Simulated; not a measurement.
The cluster Si2C2 was relaxed with PBE-D4 (def2-TZVP) in these states: neutral quintet, neutral singlet. The geometries follow in no particular order.

A:

| atom | x (Å) | y (Å) | z (Å) |
| --- | --- | --- | --- |
| Si1 | 0.511 | -1.151 | 1.365 |
| Si2 | 0.264 | 1.231 | -1.365 |
| C3 | 0.100 | -0.358 | -0.321 |
| C4 | -0.875 | 0.278 | 0.322 |

B:

Cartesian coordinates in Å:
```
Si 0.251 -1.296 1.067
Si -0.251 1.297 -1.066
C 0.714 0.105 -0.040
C -0.714 -0.106 0.039
```

Q: Judge from the bond lengths which geometry belongs to which state (an estimate).

A: A is the neutral quintet (Si1–C4 2.248 Å, Si2–C4 2.248 Å, C3–C4 1.330 Å); B is the neutral singlet (Si1–C4 1.845 Å, Si2–C4 1.845 Å, C3–C4 1.447 Å).

Of two timed runs behind this (PBE-D4/def2-TZVP relaxation; inputs of 4 atoms), the shorter needed 1.5 s of wall time and the longer 17 s, on 4 threads of Arm Neoverse V2. The hosts were shared, and the program was a development build.
